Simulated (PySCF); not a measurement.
Here is a job for PySCF.
```python
from pyscf import gto, scf, dft

mol = gto.Mole()
mol.atom = '''
    F    -0.00000000   -0.00000000   -1.18925373
    B     0.00000000    0.00000000    0.09250195
    O     0.00000000    0.00000000    1.28009672
'''
mol.basis = 'def2-svp'
mol.verbose = 5
mol.build()

mf = dft.RKS(mol)
mf.xc = 'wb97x'
mf.kernel()
```

### Question
Give the total energy at the level WB97X/def2-SVP (PySCF).

### Answer
-199.7979 Eh

### Question
Estimate the dipole moment that WB97X/def2-SVP returns for this input.

### Answer
1.97 D
